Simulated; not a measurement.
`CO[SiH2][BH][AlH2]`. Total charge 0; spin multiplicity 1. The geometry is a stationary point of PBE0-D4/def2-TZVP. It is one conformer, not always the lowest.

```xyz
13

C    -0.596    2.211    1.190
O     0.614    1.496    1.129
Si    0.914    0.368   -0.037
B    -0.365   -1.158   -0.207
Al    0.043   -2.890   -1.339
H    -0.587    2.824    2.093
H    -0.713    2.873    0.324
H    -1.462    1.541    1.235
H     0.879    1.003   -1.399
H     2.305   -0.085    0.226
H    -1.442   -1.065    0.321
H     0.681   -4.170   -0.638
H    -0.270   -2.950   -2.899
```

Q: What is the dipole moment at r2SCAN/def2-TZVPP? (Best estimate.)

A: Computed: 1.39 D, with components (-1.33, 0.39, 0.10) D in this frame, pointing from negative to positive charge.

Q: And with PBE, B3LYP, ωB97M-V? (Best estimate.)

A: the program gave: PBE 1.33 D, B3LYP 1.45 D, ωB97M-V 1.48 D.

Q: Give the Mulliken charges with r2SCAN, ωB97M-V, PBE in def2-TZVPP. (Estimate.)

A: The calculation gave: 
| atom | r2SCAN | ωB97M-V | PBE |
| --- | --- | --- | --- |
| C1 | 0.00 | -0.18 | -0.14 |
| O2 | -0.39 | -0.37 | -0.31 |
| Si3 | 0.39 | 0.27 | 0.27 |
| B4 | -0.11 | -0.20 | -0.04 |
| Al5 | 0.40 | 0.34 | 0.25 |
| H6 | 0.06 | 0.13 | 0.11 |
| H7 | 0.06 | 0.12 | 0.09 |
| H8 | 0.05 | 0.11 | 0.09 |
| H9 | -0.10 | -0.05 | -0.08 |
| H10 | -0.08 | -0.03 | -0.06 |
| H11 | 0.03 | 0.10 | 0.04 |
| H12 | -0.16 | -0.11 | -0.11 |
| H13 | -0.16 | -0.11 | -0.11 |

B3LYP here is the variant with VWN-RPA as its local correlation; programs differ in this.

Wall times of runs on this molecule (13 atoms): PBE0-D4/def2-TZVPP single point, 3.7 s; wB97M-V/def2-TZVPP single point, 15 s; PBE0-D4/def2-TZVP relaxation, 68 s. They ran on 4 threads of Arm Neoverse V1. The hosts were shared with other jobs. The program was a development build.
